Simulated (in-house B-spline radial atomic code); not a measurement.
Ionisation energies along the 17-electron series, configuration 1s2 2s2 2p6 3s2 3p1/2(2) 3p3/2(3), as differences of self-consistent energies. Dirac energy differences include first-order Breit, QED and recoil terms. NIST's values go from ground level to ground level; the uncertainty of those that are theory runs from under 0.1 % in few-electron ions to several per cent in heavy many-electron ones. Computed with an all-electron radial atomic-structure program (B-spline basis): Dirac-Hartree-Fock, jj configuration that fills j = l - 1/2 first, finite nuclei.

A number in brackets counts the electrons of a j subshell.

```
  ion         configuration after  ionisation energy (eV)  IE/(q+1)² (eV)  -ε less Coulomb ΔSCF (eV)  Breit and QED recoil part (eV)  tabulated value (eV)  computed minus tabulated (eV)
Tb48+  [Ne] 3s2 3p1/2(2) 3p3/2(2)                  4245.4          1.7682                    0.91567                         -3.9644                  4242                              3
Dy49+  [Ne] 3s2 3p1/2(2) 3p3/2(2)                       ?               ?                          ?                               ?                     ?                              ?
Ho50+  [Ne] 3s2 3p1/2(2) 3p3/2(2)                       ?               ?                          ?                               ?                     ?                              ?
Er51+  [Ne] 3s2 3p1/2(2) 3p3/2(2)                  4750.9           1.757                    0.91995                         -4.6783                  4748                              3
Tm52+  [Ne] 3s2 3p1/2(2) 3p3/2(2)                  4926.0          1.7536                     0.9214                         -4.9343                  4922                              4
Yb53+  [Ne] 3s2 3p1/2(2) 3p3/2(2)                  5104.3          1.7504                    0.92286                         -5.1995                  5101                              3
Lu54+  [Ne] 3s2 3p1/2(2) 3p3/2(2)                  5285.9          1.7474                    0.92434                         -5.4744                  5282                              4
Hf55+  [Ne] 3s2 3p1/2(2) 3p3/2(2)                  5470.8          1.7445                    0.92583                         -5.7587                  5468                              3
Ta56+  [Ne] 3s2 3p1/2(2) 3p3/2(2)                  5658.9          1.7417                    0.92733                         -6.0531                  5655                              4
 W57+  [Ne] 3s2 3p1/2(2) 3p3/2(2)                  5850.5          1.7391                    0.92884                         -6.3575                  5840                             10
Re58+  [Ne] 3s2 3p1/2(2) 3p3/2(2)                  6045.3          1.7367                    0.93036                          -6.672                  6042                              3
Os59+  [Ne] 3s2 3p1/2(2) 3p3/2(2)                  6243.4          1.7343                     0.9319                         -6.9969                  6240                              3
Ir60+  [Ne] 3s2 3p1/2(2) 3p3/2(2)                  6445.0          1.7321                    0.93345                         -7.3325                  6441                              4
Pt61+  [Ne] 3s2 3p1/2(2) 3p3/2(2)                  6649.8          1.7299                    0.93501                         -7.6789                  6646                              4
Au62+  [Ne] 3s2 3p1/2(2) 3p3/2(2)                  6858.1          1.7279                    0.93658                         -8.0363                  6854                              4
Hg63+  [Ne] 3s2 3p1/2(2) 3p3/2(2)                       ?               ?                          ?                               ?                     ?                              ?
Tl64+  [Ne] 3s2 3p1/2(2) 3p3/2(2)                  7284.7          1.7242                    0.93976                         -8.7844                  7281                              4
Pb65+  [Ne] 3s2 3p1/2(2) 3p3/2(2)                  7503.1          1.7225                    0.94137                         -9.1758                  7500                              3
Bi66+  [Ne] 3s2 3p1/2(2) 3p3/2(2)                  7724.9          1.7209                    0.94299                         -9.5789                  7720                              5
Po67+  [Ne] 3s2 3p1/2(2) 3p3/2(2)                  7950.2          1.7193                    0.94461                         -9.9941                  7950                              0
```

(1) Fill in the row of Dy49+.

(2) Fill in the row of Ho50+.

(3) Fill in the row of Hg63+.

Answers

(1) ionisation energy (eV): 4410.7; IE/(q+1)² (eV): 1.7643; -ε less Coulomb ΔSCF (eV): 0.91708; Breit and QED recoil part (eV): -4.1934; tabulated value (eV): 4407; computed minus tabulated (eV): 4.

(2) ionisation energy (eV): 4579.2; IE/(q+1)² (eV): 1.7605; -ε less Coulomb ΔSCF (eV): 0.91851; Breit and QED recoil part (eV): -4.4314; tabulated value (eV): 4576; computed minus tabulated (eV): 3.

(3) ionisation energy (eV): 7069.7; IE/(q+1)² (eV): 1.726; -ε less Coulomb ΔSCF (eV): 0.93817; Breit and QED recoil part (eV): -8.4046; tabulated value (eV): 7066; computed minus tabulated (eV): 4.

Timing: 40 timed runs behind this took 0.15 to 0.25 s of wall time each (median 0.23 s), on one thread (processor not recorded).
